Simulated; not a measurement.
A geometry optimisation was started from the structure below. [Zr(OH)3]+ (intended: SMILES [OH][Zr+]([OH])[OH]), bond Zr1-O4 stretched by 0.9 A.

```xyz
7

Zr     0.0756     0.0778    -0.1633
O      1.7848    -0.0868    -0.7842
H      2.6678    -0.1376    -1.1754
O     -0.7740    -1.1004     2.1493
H     -1.1690    -1.5053     2.9342
O     -1.0712     1.1000    -1.1506
H     -1.5140     1.6521    -1.8101
```
Charge +1, spin multiplicity 1.

Method: PBE0/def2-TZVP with def2 ECPs, restricted.

After 10 energy evaluations the energy has fallen by 90.1 kcal/mol and the intended bonds are there. The end point (C3v): minimum.

Final geometry:
```xyz
7

Zr     0.1732     0.5258     0.3429
O      1.7278    -0.1143    -0.4706
H      2.4064    -0.5828    -0.9622
O     -0.5391    -0.6941     1.5645
H     -0.9308    -1.4353     2.0324
O     -1.0931     1.0982    -0.9047
H     -1.7443     1.2023    -1.6024
```

Bonds are judged by distance (1.2 times the sum of covalent radii, 1.32 for bridging hydrogen, 1.5 where pieces are held stiffly; atoms across a flat four-ring of two O, N, S or halogen bridges, and doubly bridged s-block atoms, are not joined).
